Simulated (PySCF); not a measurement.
Heavy-atom effects in `[BH2][BiH2]`, BBiH4

Molfile (atoms numbered from 1):
```
BBiH4
     RDKit          3D

  6  5  0  0  0  0  0  0  0  0999 V2000
    1.0007    0.0144   -0.1776 B   0  0  0  0  0  0  0  0  0  0  0  0
   -1.1853   -0.1849   -0.9285 Bi  0  0  0  0  0  3  0  0  0  0  0  0
    1.4815    1.1086   -0.0070 H   0  0  0  0  0  0  0  0  0  0  0  0
    1.6903   -0.9677   -0.0491 H   0  0  0  0  0  0  0  0  0  0  0  0
   -1.7544    1.0464    0.2432 H   0  0  0  0  0  0  0  0  0  0  0  0
   -1.5123   -1.5244    0.2168 H   0  0  0  0  0  0  0  0  0  0  0  0
  1  2  1  0
  1  3  1  0
  1  4  1  0
  2  5  1  0
  2  6  1  0
M  END
```

Level of theory for the GIAO shieldings: PBE0/pcJ-1 (dyall-v2z on Bi), gas phase, finite nuclei, PBE0-D3(BJ)/def2-SVP geometry (PySCF 2.14 with density-fitted X2C routines).

Equivalent atoms are averaged.

Isotropic shieldings, Schrödinger Hamiltonian:
| atoms | σ (ppm) |
| --- | --- |
| Bi2 | 6690 |
| B1 | -38.7 |
| H3/H4 | 19.18 |
| H5/H6 | 27.72 |

Q: How do these values change with scalar relativity and with spin–orbit coupling?

A: 
| atoms | place against the nearest atom past Zn | scalar change | spin change | σ, full (ppm) |
| --- | --- | --- | --- | --- |
| Bi2 | itself | -152 | +5277 | 11815 |
| B1 | bonded | -7.0 | +6.3 | -39.4 |
| H3/H4 | 2 bonds away | -0.41 | -2.83 | 15.94 |
| H5/H6 | bonded | -0.62 | -1.55 | 25.54 |

Scalar change: spin-free X2C less non-relativistic. Spin change: spin–orbit X2C less spin-free X2C; at a heavy nucleus it also holds the spin-dependent field terms, which shield all compounds of the element alike (a few ppm at F already). Among H and C the largest spin change is at H3/H4 (2 bonds away): deshielded by 2.83 ppm, so its chemical shift rises against a spin-free estimate.

Q: How much does spin–orbit coupling lower the total energy, and what happens to the HOMO–LUMO gap?

A: With screened-nuclear spin–orbit coupling the energy falls by 735.8 eV, nearly all of it in the cores of the heavy atoms; the gap goes from 4.99 to 4.85 eV.

Run times: 3 timed runs behind this (PBE0/pcJ-1 Bi:dyall-v2z NMR shielding; inputs of 6 atoms) took 43 s to 2.9 min of wall time each, on one thread of Arm Neoverse V1. The hosts were shared with other jobs, which can slow a run.
